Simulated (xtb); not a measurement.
HgI2, charge +1, doublet, geometry from GFN2-xTB (such geometries of metal compounds can be far from the true shape) (a state made from the parent by changing its charge; the spin is typed, not shown lowest).

xtb was given this input:
```
$ xtb mol.xyz --gfn 0 --chrg 1 --uhf 1 --json

# file mol.xyz
3

Hg     0.00000000     0.00000000     0.00000000
I      0.00000000     0.00000000     2.68280601
I     -0.00000000    -0.00000000    -2.68280601
```

**Question.** What does this run give for the total energy, partial charges in atom order?

**Answer.** 
The total energy is -6.025891 Ha and the partial charges in atom order is Hg1 0.45, I2 0.28, I3 0.28.
